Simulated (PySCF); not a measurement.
Job file and geometry (Å, from GFN2-xTB) of an NMR shielding run on SMILES C(COB)=C, C3H7BO, GIAO PBE0/pcSseg-1 NMR shielding, non-relativistic, gas phase in PySCF 2.14.0, density-fitted response routines; density fitting, a coarse starting grid and PySCF grid level 2 are the driver's defaults:

```
$ OMP_NUM_THREADS=1 python probes_run.py task.json out

{"job": {"kind": "nmr", "xc": "PBE0", "basis": "pcSseg-1"}, "charge": 0, "multiplicity": 1}
B      1.776819     0.891641     0.598862
O      0.907810     0.624267    -0.357988
C      0.377460    -0.648277    -0.629712
C     -1.109576    -0.708892    -0.423615
C     -1.850364     0.292470     0.009467
H      2.101631     2.014085     0.686920
H      2.209216     0.056028     1.315649
H      0.859315    -1.413428    -0.001523
H      0.600494    -0.884333    -1.680234
H     -1.543907    -1.669821    -0.664577
H     -2.914275     0.197119     0.141097
H     -1.413425     1.248455     0.244405
```

**Question.** Write the output of this run.

**Answer.** 
```
coarse grid: 9776 points
cycle   1  E = -218.2020387881  dE =  5.111e-01  |g| = 5.660e-01  |ddm| = 2.881e+00
cycle   2  E = -218.1199612393  dE =  8.208e-02  |g| = 8.777e-01  |ddm| = 1.105e+00
cycle   3  E = -218.2643553978  dE = -1.444e-01  |g| = 9.658e-02  |ddm| = 7.398e-01
cycle   4  E = -218.2661728289  dE = -1.817e-03  |g| = 2.780e-02  |ddm| = 8.033e-02
cycle   5  E = -218.2663564646  dE = -1.836e-04  |g| = 5.201e-03  |ddm| = 2.464e-02
cycle   6  E = -218.2663627645  dE = -6.300e-06  |g| = 1.360e-03  |ddm| = 5.546e-03
final grid: 93648 points
cycle   7  E = -218.3073077746  dE = -2.437e-05  |g| = 1.033e-02  |ddm| = 1.969e-02
cycle   8  E = -218.3072853048  dE =  2.247e-05  |g| = 1.552e-02  |ddm| = 1.471e-02
cycle   9  E = -218.3073277795  dE = -4.247e-05  |g| = 1.415e-03  |ddm| = 9.717e-03
cycle  10  E = -218.3073282527  dE = -4.733e-07  |g| = 1.504e-04  |ddm| = 1.335e-03
cycle  11  E = -218.3073282577  dE = -5.014e-09  |g| = 4.906e-05  |ddm| = 1.562e-04
cycle  12  E = -218.3073282583  dE = -5.552e-10  |g| = 2.107e-05  |ddm| = 5.346e-05
converged SCF energy = -218.3073282583

GIAO shielding tensors (ppm)
atom      isotropic    diamagn.    paramagn.     s11        s22        s33       span
  0 B       54.697     195.846    -141.149     22.519     42.916     98.655     76.136
  1 O      114.942     395.899    -280.957   -109.964    103.239    351.553    461.517
  2 C      107.062     243.702    -136.639     79.200     92.155    149.832     70.632
  3 C       43.030     257.937    -214.907    -76.066     55.396    149.760    225.826
  4 C       67.115     254.285    -187.170    -48.830     70.156    180.019    228.848
  5 H       26.645      30.699      -4.053     26.007     26.260     27.669      1.662
  6 H       26.552      31.038      -4.486     25.207     26.717     27.732      2.525
  7 H       26.965      30.115      -3.150     23.788     27.043     30.064      6.276
  8 H       26.462      28.356      -1.894     22.754     26.052     30.579      7.825
  9 H       25.530      30.451      -4.921     24.466     24.733     27.392      2.926
 10 H       26.078      28.864      -2.787     23.471     25.561     29.201      5.729
 11 H       25.887      31.805      -5.918     23.039     24.586     30.036      6.997
```

Size and cost of the density-fitted run: 120 basis functions, 7.8 s wall time on 1 thread of an Arm Neoverse V2, shared host; peak memory 0.55 GiB.
